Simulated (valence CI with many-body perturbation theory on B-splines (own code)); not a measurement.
## Db XXXIV: input, log and results

Level of theory: valence CI with perturbative core correlation (CI+MBPT): four valence electrons over a frozen Dirac-Fock core [Xe] 4f14, a basis of 7 s, 7 p, 8 d, 6 f, 4 g, 1 h functions for each j, with the one-electron correlation potential Σ1 (screened to all orders), the two-electron term Σ2, the three-electron term Σ3, Breit, model QED; selected single and double excitations, second order for the rest, scaled by the run's own slope (own B-spline code, finite nucleus).

Command, and the settings that its task file holds:

```sh
python run_cv.py task.json out
```

```
atom Db  Z=105  mass_number=268  rms_radius_fm=5.9599
core [Xe] 4f14
valence 5d4
avg = 1
basis = M
beyond = 1
breit = 1
cap = 32000
capref = 2200
cscale = 1
de = 0.0
dress = 0
eps = 2e-08
extrap = 1
h = 0.27
hh = 1
l2 = 3
lcore = 6
maxit = 60
n2 = 5
natural = 1
nlev = 190
nno = [4, 4, 5, 4, 3, 1]
nroot = 40
nsp = [3, 3, 3, 2, 1, 0]
pt2 = 1
qed = 1
rpa = 1
s1 = 1
s2 = 1
s3 = 1
screen = 1
tol = 2e-05
whole = 1
```

(1) Roughly how long does this run take on one core of Intel(R) Xeon(R) Processor @ 2.30GHz, and how much memory?

Log. The first blocks belong to the next ion, which gives the ionisation energy. Fields: 2J, parity (1 odd), roots, reference size, generating configurations, candidates as configurations/state functions, variational space P, stored matrix elements, Davidson steps; e2 is the range of second-order energies in hartree. The first line gives the box (bohr), its intervals, the orbitals and the steps of their self-consistent field. Window is the range of levels sought, series limit the energy at which the first omitted orbital would enter, core excitation an estimate of the first excitation out of the core, left out the lowest levels not solved, and shifts from estimates the range by which levels moved from their first estimate, all in cm⁻¹.

```
rmax 5.5 intervals 59 orbitals 59 references ['5d4', '5d3 5f', '5d3 6s', '5d3 6p', '5d2 5f2'] scf 4 t 1.4
2J=3 par=0 roots 2 ref 47 generators 3 cand 1675/4143 P 804/1985 nnz 0 it 4
2J=3 par=0 roots 2 ref 47 generators 9 cand 3167/7963 P 1138/2869 nnz 2.1e+06 it 5
   second order: generators 13 cand 4242/10667 e2 -0.00001 -0.00001
reference levels 1884, estimated 285, window 1809957 1/cm; series limit 4932643, core excitation 1131223
2J=0 par=0 roots 6 ref 66 generators 10 cand 7909/18688 P 2788/5288 nnz 3.8e+06 it 4
2J=0 par=0 roots 6 ref 66 generators 22 cand 15680/37129 P 3687/7358 nnz 5.5e+06 it 5
   second order: generators 41 cand 22968/56473 e2 -0.00005 -0.00001
2J=2 par=0 roots 5 ref 151 generators 10 cand 9070/56333 P 1362/6393 nnz 7.4e+06 it 5
2J=2 par=0 roots 5 ref 151 generators 17 cand 13288/81101 P 2786/13523 nnz 2.7e+07 it 5
   second order: generators 28 cand 17016/107744 e2 -0.00006 -0.00002
2J=8 par=0 roots 8 ref 243 generators 10 cand 9309/99331 P 890/6382 nnz 8.5e+06 it 4
2J=8 par=0 roots 8 ref 243 generators 21 cand 16768/168964 P 3089/22592 nnz 7.4e+07 it 6
   second order: generators 38 cand 22367/250740 e2 -0.00013 -0.00002
2J=4 par=0 roots 9 ref 234 generators 13 cand 9400/84843 P 981/6398 nnz 7.7e+06 it 5
2J=4 par=0 roots 9 ref 234 generators 22 cand 15382/140479 P 2939/20012 nnz 5.8e+07 it 8
   second order: generators 37 cand 19357/180081 e2 -0.00008 -0.00002
2J=6 par=0 roots 7 ref 247 generators 10 cand 9384/98634 P 844/6399 nnz 8.8e+06 it 4
2J=6 par=0 roots 7 ref 247 generators 20 cand 18310/187697 P 2820/21973 nnz 7.4e+07 it 6
   second order: generators 31 cand 21543/229061 e2 -0.00012 -0.00003
2J=10 par=0 roots 3 ref 187 generators 4 cand 3357/20280 P 1082/6393 nnz 8.2e+06 it 4
2J=10 par=0 roots 3 ref 187 generators 15 cand 14531/127375 P 2850/18209 nnz 5.1e+07 it 5
   second order: generators 27 cand 20808/203113 e2 -0.00008 -0.00004
2J=12 par=0 roots 3 ref 138 generators 3 cand 2817/14344 P 1236/6399 nnz 8.4e+06 it 4
2J=12 par=0 roots 3 ref 138 generators 12 cand 14607/122016 P 2653/14482 nnz 3.4e+07 it 5
   second order: generators 22 cand 17924/155480 e2 -0.00007 -0.00004
2J=8 par=1 roots 8 ref 83 generators 7 cand 5506/63387 P 676/6365 nnz 6.8e+06 it 10
2J=8 par=1 roots 8 ref 83 generators 17 cand 12034/168380 P 2987/31940 nnz 1.3e+08 it 12
   second order: generators 26 cand 16125/217967 e2 -0.00016 -0.00003
2J=4 par=1 roots 7 ref 89 generators 7 cand 5502/54240 P 792/6391 nnz 6.5e+06 it 9
...
2J=14 par=1 roots 2 ref 19 generators 9 cand 9408/89578 P 2613/17089 nnz 4e+07 it 5
   second order: generators 19 cand 14245/143587 e2 -0.00008 -0.00005
2J=16 par=1 roots 1 ref 7 generators 3 cand 3306/19602 P 1207/6213 nnz 7.2e+06 it 4
2J=16 par=1 roots 1 ref 7 generators 7 cand 8224/64519 P 1600/9057 nnz 1.5e+07 it 4
   second order: generators 13 cand 11230/90082 e2 -0.00005 -0.00005
2J=0 par=1 roots 1 ref 22 generators 4 cand 4621/11280 P 2028/5185 nnz 3.5e+06 it 4
2J=0 par=1 roots 1 ref 22 generators 8 cand 7382/19202 P 2985/7671 nnz 7e+06 it 4
   second order: generators 11 cand 10343/26831 e2 -0.00003 -0.00003
left out: unestimated 2611784, estimated 1906957, shifts from estimates -31 to 34
operators 5.0
```

The Davidson iterations converged.

No measured spectrum was set against this ion. As an estimate, large intervals hold to a few tenths of a per cent, small ones and those within an open d or f shell to about a per cent. Excitations out of the core, of the other parity, are not computed and may begin above about 112 eV (a cautious bound); beyond it only levels of the ground parity were kept, without lifetimes.

```
Valence energy                            : -168.9403 hartree
Ionisation energy                         : 1089.9 eV (NIST: 1089 ± 5 eV (theoretical))
Reference configurations for the orbitals : 5d4, 5d3 5f, 5d3 6s, 5d3 6p, 5d2 5f2
Radial orbitals                           : 59
Box radius                                : 5.543 bohr
Largest variational space                 : 31940
Lowest levels                             : (5d3/2^4) J=0 0, (5d3/2^3 5d5/2) J=1 190810, (5d3/2^3 5d5/2) J=4 221280, (5d3/2^3 5d5/2) J=2 226760, (5d3/2^3 5d5/2) J=3 233880, (5d3/2^2 5d5/2^2) J=2 [a] 402380, (5d3/2^2 5d5/2^2) J=0 [a] 402840, (5d3/2^2 5d5/2^2) J=4 [a] 411630, (5d3/2^2 5d5/2^2) J=3 [a] 413880, (5d3/2^2 5d5/2^2) J=5 425130, (5d3/2^2 5d5/2^2) J=1 434250, (5d3/2^2 5d5/2^2) J=6 434270, (5d3/2^2 5d5/2^2) J=3 [b] 441420, (5d3/2^2 5d5/2^2) J=4 [b] 445340 cm⁻¹
```

Levels are named by their leading jj configuration (3d3/2^4 stands for four electrons in 3d with j = 3/2), which in mixed levels can hold well under half, so a name can repeat and another be missing. Letters in brackets count levels of one name in rising energy.

## Answers

(1) 94 s on 1 thread of Intel(R) Xeon(R) Processor @ 2.30GHz (shared host), peak memory 1.2 GiB.
